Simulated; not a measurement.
Kinetic energies: the exact non-interacting value of the Kohn-Sham orbitals and orbital-free approximations, in hartree. Species: Cr+ [Ar] 3d5; Po+ [Hg] 6p3; Lr+ [Rn] 5f14 7s2; F2+ [He] 2s2 2p3; Be3+ 1s1. All-electron calculation, non-relativistic Kohn-Sham, r2SCAN, spin-polarised, spherical densities, point nucleus; meta-GGA in the generalised Kohn-Sham scheme. Program: a radial shooting solver on a logarithmic mesh with Libxc functionals. Every spin shell is full or empty, so the densities are truly spherical. Functionals are evaluated on that one density, not self-consistently.

[
 {"functional": "exact", "Cr+": "1043.32", "Po+": "20676.0", "Lr+": "33557.3", "F2+": "97.6283", "Be3+": "8.00016"},
 {"functional": "Thomas-Fermi", "Cr+": "973.62", "Po+": "19740", "Lr+": "32135", "F2+": "89.153", "Be3+": "7.3357"},
 {"functional": "von Weizsacker", "Cr+": "557.75", "Po+": "7202.6", "Lr+": "10911", "F2+": "75.159", "Be3+": "8.0002"},
 {"functional": "TF + vW", "Cr+": "1531.4", "Po+": "26943", "Lr+": "43046", "F2+": "164.31", "Be3+": "15.336"},
 {"functional": "TF + vW/9", "Cr+": "1035.6", "Po+": "20540", "Lr+": "33347", "F2+": "97.504", "Be3+": "8.2246"},
 {"functional": "TF + vW/5", "Cr+": "1085.2", "Po+": "21180", "Lr+": "34317", "F2+": "104.18", "Be3+": "8.9357"},
 {"functional": "LC94", "Cr+": "1043.4", "Po+": "20684", "Lr+": "33573", "F2+": "97.831", "Be3+": "8.1839"},
 {"functional": "APBEK", "Cr+": "1044.5", "Po+": "20689", "Lr+": "33578", "F2+": "97.905", "Be3+": "8.1714"},
 {"functional": "revAPBEK", "Cr+": "1047.4", "Po+": "20717", "Lr+": "33618", "F2+": "98.478", "Be3+": "8.2428"},
 {"functional": "Pearson", "Cr+": "1029.3", "Po+": "20510", "Lr+": "33305", "F2+": "94.906", "Be3+": "7.8176"},
 {"functional": "LKT", "Cr+": "1313.7", "Po+": "23911", "Lr+": "38420", "F2+": "139.00", "Be3+": "13.014"},
 {"functional": "PG1", "Cr+": "1259.3", "Po+": "23197", "Lr+": "37340", "F2+": "132.51", "Be3+": "12.428"},
 {"functional": "Ernzerhof", "Cr+": "1040.5", "Po+": "20582", "Lr+": "33409", "F2+": "98.841", "Be3+": "8.5396"}
]

Run times: 5 timed runs behind this needed 0.09 to 0.49 s of wall time each (median 0.23 s), on one thread (processor not recorded).
